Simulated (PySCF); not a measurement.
The numbers are results of B3LYP-D3(BJ)/def2-TZVP // PBE0-D3(BJ)/def2-SVP (PySCF), not measurements. All species are isolated molecules in the gas phase. One relaxed conformer stands for a flexible species; it need not be the lowest. B3LYP has the VWN-RPA correlation part, as in Gaussian. Delta-SCF ions had no search for a lower state. Excitations are Tamm–Dancoff values on a coarser integration grid. The basis has no diffuse functions, so Rydberg states are missing or too high.

Reference species (SMILES): `[SiH3][Sn]([SiH3])([CH2]C)[SiH3]` (C–C–Sn–Si torsion 58°) (neutral, multiplicity 1).

```yaml
vertical ionisation energy (Delta-SCF): 8.91 eV
S1 excitation (TDA): 5.80 eV
```

Changed species: `C[CH2][Sn]([CH2]C)([CH2]C)[CH2]C` (4 of 4 SiH3 replaced by C2H5; the reference has 1 of 4 SiH3 replaced by C2H5).

### Question
What does the change do to the vertical ionisation energy (Delta-SCF) and S1 excitation (TDA)?

### Answer
the vertical ionisation energy (Delta-SCF) decreases by 0.41 eV, to 8.50 eV; the S1 excitation (TDA) rises by 0.54 eV, to 6.34 eV.
